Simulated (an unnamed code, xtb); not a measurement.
One start relaxed at several levels (xtb for GFN2-xTB, else the unnamed code in def2-TZVP; the unnamed code runs restricted): F3Na3, start arrangement: octahedron, atoms in the order Na-F-Na-F-Na-F.

```xyz
6

Na     0.5031     1.0664     1.1224
F     -0.0856     1.1928    -1.0948
Na    -1.5396     0.2793     0.4246
F      0.0856    -1.1928     1.0948
Na     1.5396    -0.2793    -0.4246
F     -0.5031    -1.0664    -1.1224
```
Charge 0, spin multiplicity 1.

The start has about C2v symmetry, which a relaxation tends to keep; saddle points are then followed down their imaginary modes, and whether a run stops on one can hang on numerical noise. Bonds are judged by distance (1.2 times the sum of covalent radii, 1.32 for bridging hydrogen, 1.5 where pieces are held stiffly; atoms across a flat four-ring of two O, N, S or halogen bridges, and doubly bridged s-block atoms, are not joined).

| level | first stationary point | lowering from it (kcal/mol) | final structure | point group | F–Na bonds (Å) | lowest mode (cm⁻¹) | rough cost (core-s, shared machine) |
|---|---|---|---|---|---|---|---|
| GFN2-xTB | saddle of order 2, 123i, 44i cm⁻¹ | 21.1 | planar, 9 bonds (3 F with 2 neighbours, 3 Na with 4 neighbours) | D3h | 1.842 to 1.843 | 75 | - |
| B3LYP (VWN5)-D3(BJ) | minimum | 0.0 | network as at the start; three-dimensional, 8 bonds (1 F with 2 neighbours, 2 F with 3 neighbours, 1 Na with 2 neighbours, 2 Na with 3 neighbours) | C2v | 2.067 to 2.286 | 95 | 100 |

B3LYP (VWN5)-D3(BJ): Another start of this set ends 11.0 kcal/mol lower at this level (planar, 9 bonds (3 F with 2 neighbours, 3 Na with 4 neighbours); D3h).
